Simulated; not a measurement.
Z-matrix (Å, degrees):
```
C
B 1 1.558
H 1 1.091 2 113.8
H 1 1.096 2 110.0 3 122.5
H 1 1.096 2 109.8 3 -122.2
O 2 1.358 1 120.6 3 0.3
H 2 1.207 1 121.1 3 -179.5
Si 6 1.638 2 132.5 1 177.4
N 8 1.688 6 106.4 2 143.0
F 8 1.596 6 105.9 2 -95.2
H 8 1.474 6 113.6 2 20.5
H 9 1.007 8 121.2 6 34.5
H 9 1.006 8 121.7 6 -172.3
```

The species carries charge 0 and has multiplicity 1.

(1) List the ωB97M-V/def2-TZVPP orbital energies in eV (the Gaussian-basis code of the program). (An estimate is asked.)

## Answers

(1) Computed: Occupied: -1808.23, -677.15, -526.46, -394.37, -280.53, -188.38, -149.11, -103.26, -103.23, -103.20, -35.76, -31.27, -26.84, -22.24, -19.06, -17.25, -16.36, -15.82, -15.66, -15.02, -14.52, -13.86, -13.76, -12.96, -12.84, -12.30, -10.71, -10.57. Lowest empty: 1.86, 2.13, 2.53, 3.33, 3.46, 3.50, 4.21, 4.49.

Wall time of a run on this molecule (13 atoms): wB97M-V/def2-TZVPP single point, 3.1 s. It ran on one NVIDIA H100 GPU, with 2 threads of AMD EPYC 7R13. The host and GPU were shared, so the time is rough. The program was a development build.
